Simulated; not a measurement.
The same adduct formation along the group B, Al, Ga, In.

Program: an electronic-structure code. Geometries: PBE0-D4/def2-TZVP. ΔE: electronic, gas phase. CCSD(T)/CBS adds triple-zeta CCSD(T) − MP2 to the extrapolated MP2 energy (def2 sets, frozen cores). This one scheme is used for every species. DFT in def2-TZVPP. Elements past krypton have def2 core potentials. For Ga, In outer-core shells are correlated without core-valence functions, which leaves a few kJ/mol of doubt a bond. Scalar relativity is left out up to krypton. One conformer a species, not always the lowest.

```json
{"reaction": "`CBC` + H₂O → `C[BH-](C)[OH2+]`", "B97M-V (kJ/mol)": "-29", "PBE-D4 (kJ/mol)": "-36", "CCSD(T)/CBS(def2) (kJ/mol)": "-28"}
{"reaction": "`[CH3][AlH][CH3]` + H₂O → `[CH3][AlH-]([CH3])[OH2+]`", "B97M-V (kJ/mol)": "-82", "PBE-D4 (kJ/mol)": "-77", "CCSD(T)/CBS(def2) (kJ/mol)": "-77"}
{"reaction": "`[CH3][GaH][CH3]` + H₂O → `[CH3][GaH-]([CH3])[OH2+]`", "B97M-V (kJ/mol)": "-57", "PBE-D4 (kJ/mol)": "-53", "CCSD(T)/CBS(def2) (kJ/mol)": "-51"}
{"reaction": "`[CH3][InH][CH3]` + H₂O → `[CH3][InH-]([CH3])[OH2+]`", "B97M-V (kJ/mol)": "-51", "PBE-D4 (kJ/mol)": "-45", "CCSD(T)/CBS(def2) (kJ/mol)": "-49"}
```

Largest T1 diagnostic: 0.012, for `[CH3][InH][CH3]`.

Wall-clock times of runs on species here: PBE0-D4/def2-TZVP vibrational analysis (9 runs), 0.8 s to 4.7 min each. They ran on 2 to 4 threads of AMD EPYC 7R13 or Arm Neoverse V2 (where recorded), plus one NVIDIA H100 GPU for one of the runs. Some shared hosts and GPUs; development build.
